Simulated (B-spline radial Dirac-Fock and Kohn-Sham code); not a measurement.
Calculated with a B-spline atomic structure program, using Dirac-Fock (average of configuration) total-energy differences with a finite nucleus, the Breit interaction including its frequency dependence, and self-energy and vacuum-polarisation corrections. Free neutral atoms.

Q: Order these X-ray lines by photon energy, lowest first.
A. Fm Lα2
B. Hg Lγ4
C. Bi Lβ2
D. Tl Lβ4
E. Pt Lγ2
F. Md Lβ3

A: D (11932.5 eV), C (12974.6 eV), E (13272.0 eV), B (14783.5 eV), A (16111.9 eV), F (22834.7 eV).
